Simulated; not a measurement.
```yaml
crystal:
  periodic: [false, false, false]
  atoms:
    - {symbol: Ga, position_ang: [-0.281703, 0.214728, -0.879189]}
    - {symbol: N, position_ang: [-0.267182, 0.176609, 1.317184]}
    - {symbol: C, position_ang: [0.328209, -0.872505, 2.206166]}
    - {symbol: C, position_ang: [0.136826, -0.460339, 3.676530]}
    - {symbol: C, position_ang: [-0.390623, -2.198379, 1.926822]}
    - {symbol: C, position_ang: [1.821605, -0.988204, 1.875880]}
    - {symbol: H, position_ang: [0.156624, 1.089986, 1.543060]}
    - {symbol: H, position_ang: [-1.266371, 0.286560, 1.548775]}
    - {symbol: H, position_ang: [0.638537, 0.506423, 3.890950]}
    - {symbol: H, position_ang: [0.567291, -1.219670, 4.359798]}
    - {symbol: H, position_ang: [-0.939358, -0.354726, 3.927518]}
    - {symbol: H, position_ang: [-1.479830, -2.114841, 2.123106]}
    - {symbol: H, position_ang: [-0.257871, -2.510065, 0.873666]}
    - {symbol: H, position_ang: [0.009806, -2.995627, 2.583132]}
    - {symbol: H, position_ang: [1.974762, -1.298308, 0.825065]}
    - {symbol: H, position_ang: [2.342968, -0.019866, 2.023692]}
    - {symbol: H, position_ang: [2.302001, -1.735397, 2.537416]}
    - {symbol: C, position_ang: [1.665146, 0.349643, -1.397123]}
    - {symbol: C, position_ang: [1.826816, 0.953182, -2.800864]}
    - {symbol: H, position_ang: [2.146312, -0.652879, -1.361912]}
    - {symbol: H, position_ang: [2.212612, 0.973093, -0.654945]}
    - {symbol: H, position_ang: [2.889686, 1.049755, -3.116843]}
    - {symbol: H, position_ang: [1.319870, 0.338257, -3.575472]}
    - {symbol: H, position_ang: [1.379686, 1.968319, -2.866486]}
    - {symbol: C, position_ang: [-1.272232, 1.979115, -0.980446]}
    - {symbol: C, position_ang: [-0.532149, 3.177560, -0.372114]}
    - {symbol: H, position_ang: [-2.287014, 1.878291, -0.530880]}
    - {symbol: H, position_ang: [-1.461627, 2.172147, -2.060612]}
    - {symbol: H, position_ang: [-1.069741, 4.144544, -0.497117]}
    - {symbol: H, position_ang: [-0.367759, 3.067009, 0.725911]}
    - {symbol: H, position_ang: [0.475971, 3.310251, -0.821884]}
    - {symbol: C, position_ang: [-1.346815, -1.409495, -1.423588]}
    - {symbol: C, position_ang: [-1.907151, -1.263276, -2.847088]}
    - {symbol: H, position_ang: [-2.182550, -1.569330, -0.705342]}
    - {symbol: H, position_ang: [-0.714404, -2.323298, -1.361040]}
    - {symbol: H, position_ang: [-2.506014, -2.142494, -3.174291]}
    - {symbol: H, position_ang: [-2.566499, -0.373671, -2.939453]}
    - {symbol: H, position_ang: [-1.097844, -1.133115, -3.597983]}
basis:
  gaussian: {orbitals: def2-TZVP}
magnetization: {spin_polarized: true, initial_magnetization: 2}
hamiltonian: {xc: pbe0, dispersion: d4}
scf: {omitted_lower_state_checks: [starts]}
output: {orbitals: {seedname: orbitals}}
```

```sh
$ dft run in.yaml --threads 4 --pin off --events-out ev --progress --plain --max-ram 6963MiB
```

Question: Does this run fit into the memory that it is given?

Answer: No. It has 545 basis functions, and the program plans for 10 GiB where 7 GiB are given.

Time and hardware: the PBE0-D4/def2-TZVP single point behind this (38 atoms in its input) lasted 20 s of wall time on 4 threads of Arm Neoverse V1. The host was shared, and the program was a development build.
